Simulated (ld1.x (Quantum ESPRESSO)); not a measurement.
## Pu (Z = 94): one change to a TM potential, before and after

plutonium, norm-conserving Troullier–Martins (Kleinman–Bylander form), made with ld1.x (Quantum ESPRESSO) 7.5 (PBE, scalar-relativistic). Core [Rn], reference 5f5.5 6d0.5 7s2 7p0. Waves: 7s (bound): rc 3.50 bohr; 7p (bound, empty): rc 3.75 bohr; 5f (bound): rc 1.35 bohr; 6d (bound): rc 2.90 bohr. Local part: the d channel. Core correction: none.

Change: local potential the s channel.

Cutoffs: the cutoffs (Ry, on a coarse ladder) from which the occupation-weighted sum of valence levels, in a spherical-Bessel basis at the reference potential, stays within 10 and 1 mRy of its value at 400 Ry; they do not see the model core or the augmentation charge, which bear on the density cutoff. Errors are all-electron minus pseudo energies relative to the spin-unpolarised reference configuration.

Q: How do hardness, ghosts and transferability respond?

A: The potential gets neither clearly harder nor softer (120 Ry and 140 Ry → 120 Ry and 140 Ry); the bound ghost in s disappears; the number of tests that count goes from 6 to 7; of the 6 tests that both files solve, the error grows in 5 and shrinks in 1 by more than 15 % and 0.3 meV (median size 119.5 → 139.7 meV). In the separable form a ghost depends on how the local part lies against the semilocal potential of the channel, so the choice of the local part can create or remove one.

| quantity | base | changed |
| --- | --- | --- |
| cutoff, loose | 120 Ry | 120 Ry |
| cutoff, tight | 140 Ry | 140 Ry |
| bound ghosts | s | none |
| tests counted (converged, no solver errors) | 6 of 7 | 7 of 7 |
| error for 5f6 6d0 7s2 7p0, meV [ΔE -0.62 eV] | -108 | -127 |
| error for 5f6 6d0 7s1 7p0, meV [ΔE 5.70 eV] | -70 | -115 |
| error for 5f6 6d0 7s0 7p0, meV [ΔE 17.43 eV] | +189 | +153 |
| error for 5f6 6d1 7s1 7p0, meV [ΔE 1.94 eV] | -143 | -188 |
| error for 5f6 6d0.5 7s1.5 7p0, meV [ΔE 0.65 eV] | -131 | -161 |
| error for 5f6 6d0 7s1 7p1, meV [ΔE 2.38 eV] | -54 | -92 |
| s: phases at 4.06 bohr within 0.05 rad from the reference energy up to (Ry; the scan ends near 5) | 1.6 | 1.1 |
| p: phases at 4.06 bohr within 0.05 rad from the reference energy up to (Ry; the scan ends near 5) | 0.0 | 0.2 |
| d: phases at 4.06 bohr within 0.05 rad from the reference energy up to (Ry; the scan ends near 5) | 1.1 | 0.9 |
| f: phases at 4.06 bohr within 0.05 rad from the reference energy up to (Ry; the scan ends near 5) | 0.7 | 0.4 |

Base: Tests not counted: 5f5 6d1 7s2 7p0 (pseudo-atom not self-consistent, printed error -402 eV). A true bound ghost makes a file unfit for plane-wave use even where its test errors are small: the radial tests pick states by their node count and pass the ghost by. Where a test does run into it, the solver fails or the error is huge.

Cost: of two timed runs behind this, the shorter took 2.6 s of wall time and the longer 4 s, on one thread (processor not recorded).
